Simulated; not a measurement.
Problem. Pa LXXXII, 10 electrons, occupied as 1s1 2s2 2p6 3d1 (not the ground configuration). Calculated with a radial shooting solver on a logarithmic mesh with Libxc functionals: Dirac Kohn-Sham, exchange-only B88, spin-unpolarised, spherical densities, point nucleus; open shells fill j = l - 1/2 first. Some entries of the table are withheld. Estimate them.

orbital,occ.,eigenvalue (eV),<r^2> (bohr^2),r(max) (bohr)
1s1/2,1,-122627.7,0.0002664,0.008236
2s1/2,2,(1),0.003797,0.04856
2p1/2,2,-28725.86,0.002590,0.03449
2p3/2,4,-24838.25,0.003671,0.04313
3d3/2,1,(2),0.01644,0.1013
3d5/2,0,(3),0.01756,0.1053

Solution. 
(1) 2s1/2 eigenvalue (eV): -29245.00
(2) 3d3/2 eigenvalue (eV): -10536.95
(3) 3d5/2 eigenvalue (eV): -10292.25

The run behind this took 0.07 s of wall time on one thread of Arm Neoverse N1. The host was shared, so the time is rough.
